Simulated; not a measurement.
Bh III, configuration [Rn] 5f14 6d4 7p1 (not the ground configuration). All-electron calculation, scalar-relativistic Kohn-Sham, r2SCAN, spin-unpolarised, spherical densities, finite nucleus; meta-GGA in the generalised Kohn-Sham scheme; Fermi nuclear charge, rms radius 5.97 fm (estimated from 0.836 A^(1/3) + 0.57 fm). Program: a radial shooting solver on a logarithmic mesh with Libxc functionals.

X-ray form factor f0, the Fourier transform of the density (f0(0) = 105):

sin(theta)/lambda (1/angstrom)  f0 (electrons)
0.05                                   103.813
0.1                                    100.679
0.15                                    96.435
0.2                                     91.717
0.25                                    86.866
0.3                                     82.075
0.4                                     73.166
0.5                                     65.520
0.6                                     59.135
0.8                                     49.313
1                                       42.220
1.25                                    35.753
1.5                                     30.777
2                                       22.933

Run time: the calculation behind this needed 0.22 s of wall time on one thread (processor not recorded).
